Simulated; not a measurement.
Isolated molecules relaxed with PBE0-D4/def2-TZVP; ΔE leaves out vibrations. CCSD(T)/CBS adds triple-zeta CCSD(T) − MP2 to the extrapolated MP2 energy (def2 sets, frozen cores). Elements past krypton have def2 core potentials. For Se, Sn outer-core shells are correlated without core-valence functions, which leaves a few kJ/mol of doubt a bond. Scalar relativity is left out up to krypton. One conformer a species, not always the lowest.

Reaction (redistribution): `N[SiH2][Se][SiH3]` + `[SiH3]C[O][SnH3]` → `[SiH3]C[Se][SiH3]` + `N[SiH2][O][SnH3]`

```csv
species,CCSD(T)/CBS(def2) energy (Eh)
`N[SiH2][Se][SiH3]`,-3037.85363
`[SiH3]C[O][SnH3]`,-621.10763
`[SiH3]C[Se][SiH3]`,-3021.73851
`N[SiH2][O][SnH3]`,-637.26698
```

Work out ΔE.

ΔE = (-3021.73851) + (-637.26698) − (-3037.85363) − (-621.10763) = -0.04423 Eh = -1.20 eV.

Largest T1 diagnostic among the species: 0.014.

From PBE to PBE0 (25 % exact exchange), in def2-TZVPP and without D4, ΔE moves by −0.07 eV. The D4 term adds −0.04 eV with B3LYP and −0.02 eV with PBE0; it sums over pairs of atoms, weighted by their polarisabilities, and B3LYP, whose exchange is more repulsive, gets the larger term.

B3LYP here is the variant with VWN-RPA as its local correlation; programs differ in this.

Wall times of runs on species here (11 to 12 atoms): PBE0-D4/def2-TZVPP single point (4 runs), 2.5 to 4.6 s each; PBE0-D4/def2-TZVP relaxation (4 runs), 26 s to 2.7 min each; CCSD(T)/def2-TZVPP single point (4 runs), 2.7 to 5.3 min each. They ran on 4 threads of various AMD EPYC and Arm Neoverse processors. The hosts were shared with other jobs. The program was a development build.
